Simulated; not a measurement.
Results of a calculation; reference values are marked as such.
In3+, 46 electrons, occupied as [Kr] 4d10. Code: a radial shooting solver on a logarithmic mesh with Libxc functionals. Model: scalar-relativistic Kohn-Sham, r2SCAN, spin-polarised, spherical densities, finite nucleus; meta-GGA in the generalised Kohn-Sham scheme; Fermi nuclear charge, rms radius 4.6156 fm.

Unscreened Slater integrals over Kohn-Sham orbitals (cm^-1). They are taken over the spin-up orbitals. Empty in this configuration: 5s.

| integral | value |
|---|---|
| F0(4d,4d) | 173470 |
| F2(4d,4d) | 87128 |
| F4(4d,4d) | 57263 |
| F0(4d,4p) | 190710 |
| F2(4d,4p) | 95448 |
| G1(4d,4p) | 120860 |
| G3(4d,4p) | 74219 |
| F0(4d,4s) | 196540 |
| G2(4d,4s) | 90247 |
| F0(4d,5s) | 107710 |
| G2(4d,5s) | 16441 |
| F0(4p,4p) | 214060 |
| F2(4p,4p) | 112490 |
| F0(4p,4s) | 222370 |
| G1(4p,4s) | 151310 |
| F0(4p,5s) | 110960 |
| G1(4p,5s) | 7935.5 |
| F0(4s,4s) | 231870 |
| F0(4s,5s) | 111960 |
| G0(4s,5s) | 5330.3 |
| F0(5s,5s) | 89000 |

Cost: the run behind this took 0.2 s of wall time on one thread (processor not recorded).
